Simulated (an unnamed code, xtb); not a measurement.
One start, two levels: CH6F2Si2 (intended: SMILES F[SiH2][C@H](F)[SiH3]), torsions set: F1-Si2-C3-Si5 = 60 deg, Si2-C3-Si5-H9 = -60 deg.

```xyz
11

F     -0.9522    -0.5405    -2.1428
Si    -1.3981     0.1205    -0.6566
C     -0.1981    -0.4306     0.6648
F     -0.5709     0.1102     1.8801
Si     1.5260     0.1418     0.2310
H     -2.7547    -0.3260    -0.3066
H     -1.3770     1.5877    -0.7501
H     -0.2107    -1.5376     0.7339
H      1.9217    -0.4390    -1.0604
H      1.5468     1.6090     0.1339
H      2.4673    -0.2955     1.2727
```
Charge 0, spin multiplicity 1.

With GFN2-xTB as run in xtb the first stationary point (minimum) lies 23.03 kJ/mol below the start; the intended bonds are there; point group C1.

Q: What does PBE0/def2-TZVP, restricted in the unnamed code give from the same start?

A: The same connectivity: the first stationary point (minimum) lies 17.92 kJ/mol below the start; the intended bonds are there; point group C1.
Distances (Å): F1–Si2 1.602, Si2–C3 1.886, Si2–H6 1.481, Si2–H7 1.481, C3–F4 1.411, C3–Si5 1.897, C3–H8 1.098, Si5–H9 1.486, Si5–H10 1.485, Si5–H11 1.485; angles (°): F1–Si2–C3 107.8, F1–Si2–H6 108.6, F1–Si2–H7 108.5, C3–Si2–H6 110.4, C3–Si2–H7 110.6, H6–Si2–H7 111.0, Si2–C3–F4 105.8, Si2–C3–Si5 116.5, Si2–C3–H8 109.0, F4–C3–Si5 109.1, F4–C3–H8 107.5, Si5–C3–H8 108.5, C3–Si5–H9 107.9, C3–Si5–H10 109.7 (the first ones only). PBE0: Another start of this set ends 1.48 kJ/mol lower at this level (same bonds; that end against this one: another conformation, F–C–Si–F torsions 77° against 176°; C1). Bonds are judged by distance (1.2 times the sum of covalent radii, 1.32 for bridging hydrogen, 1.5 where pieces are held stiffly; atoms across a flat four-ring of two O, N, S or halogen bridges, and doubly bridged s-block atoms, are not joined).
